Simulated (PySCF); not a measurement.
A GIAO shielding run with PySCF 2.14 (density fitting, non-relativistic, gas phase) on `C=C(F)C[Si@](C)([SiH3])OC`, C5H13FOSi2:

```
$ OMP_NUM_THREADS=1 python probes_run.py task.json out

{"job": {"kind": "nmr", "xc": "PBE0", "basis": "pcSseg-1"}, "charge": 0, "multiplicity": 1}
C      3.042751    -0.546396    -1.009136
C      2.406419    -0.189055     0.092041
F      2.611368    -0.917823     1.223799
C      1.413048     0.886145     0.272180
Si    -0.360865     0.147319     0.236034
C     -0.643716    -0.896439     1.812688
Si    -0.750021    -1.051779    -1.711314
O     -1.225789     1.537811     0.299155
C     -2.614084     1.666219     0.290950
H      3.722557    -1.378589    -1.020604
H      2.903810     0.000293    -1.921428
H      1.585983     1.380067     1.227595
H      1.526396     1.623307    -0.518436
H      0.090473    -1.691715     1.896847
H     -0.565033    -0.285806     2.710320
H     -1.628059    -1.359646     1.817449
H     -0.443295    -0.293631    -2.931126
H      0.027701    -2.290166    -1.782898
H     -2.161208    -1.445839    -1.849781
H     -3.041467     1.184438    -0.592209
H     -3.051356     1.211646     1.183106
H     -2.856024     2.729024     0.273917
```

Hardware: 1 thread of an AMD EPYC, shared host. The job also computes population analyses, field gradients.

Q: How large is the calculation?

A: 88 electrons, 232 basis functions and 1249 auxiliary functions.

Q: How long does it take, and how much memory does it need?

A: 2 min of wall time, with 14 SCF cycles and 5 response iterations; peak memory 1 GiB. Times on a shared host scatter by some tens of per cent.
